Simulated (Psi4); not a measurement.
lithium hydride (HLi), singlet, geometry from GFN2-xTB (such geometries of metal compounds can be far from the true shape).

The Psi4 input:
```
memory 2 GB

molecule {
0 1
Li   -0.00000000   -0.00000000   -0.34356182
H     0.00000000    0.00000000    1.03068545
}

set {
  basis 6-311g**
}

energy('b3lyp')
print_variables()
```

Question: What does this run give for the dipole moment, total energy, number of basis functions?

Answer: 
The dipole moment is 5.32 D and the total energy is -8.078835 Ha. The number of basis functions is 24.
